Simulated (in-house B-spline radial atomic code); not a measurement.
# Pu2+: [Xe] 4f14 5d10 5f6 6s2 (6p1/2)2 (6p3/2)3 7s1 (with a hole in an inner shell)

All numbers are computed (Dirac-Kohn-Sham relativistic LDA, spherical fractional occupations; Fermi nucleus of rms radius 5.8948 fm) with a radial B-spline atomic code at the basis-set limit, not measured.

Screening seen three ways: the hydrogenic charge with the same mean radius, Z_r = [3n² - l(l+1)]/(2<r>), the one with the same energy, Z_e = n√(-2ε), and Slater's rules. Values are occupation-weighted means over j. An effective charge above Z reflects the relativistic contraction of the inner shells.

```
shell  electrons   ε (eV)  <r> (bohr)     Z_r    Z_e  Slater
   1s          2  -120920      0.0133  112.78  94.27   93.70
   2s          2   -22804     0.05497  109.15  81.88   89.85
   2p          6   -19245     0.05132   97.42  75.22   89.85
   3s          2  -5812.5      0.1431   94.33  62.01   82.75
   3p          6  -4809.5      0.1467   85.23  56.40   82.75
   3d         10  -3799.9      0.1349   77.85  50.14   72.85
   4s          2  -1510.2      0.3103   77.34  42.14   66.25
   4p          6  -1176.8      0.3326   69.15  37.20   66.25
   4d         10  -802.57      0.3469   60.53  30.72   54.85
   4f         14  -432.24      0.3411   52.77  22.55   43.45
   5s          2  -350.46      0.6417   58.44  25.38   36.35
   5p          6  -244.12      0.7184   50.81  21.18   36.35
   5d         10  -122.59      0.8459   40.79  15.01   22.85
   6s          2  -65.639       1.416   38.13  13.18   11.50
   6p          5  -40.694       1.718   30.86  10.38   11.50
   5f          6  -19.019       1.347   23.39   5.91   14.25
   7s          1  -16.378       3.374   21.78   7.68    4.05
```

The least bound orbital is 7s1/2 at -16.38 eV, and it is also the most diffuse (<r> = 3.374 bohr).

For the 1s electron the small component carries 13.3 % of the norm, the zero-frequency Breit interaction raises the level by 545 eV, self-energy by 378.2 eV, and vacuum polarisation lowers it by 97.1 eV.

The calculation behind this needed 1.3 s of wall time on one thread (processor not recorded).
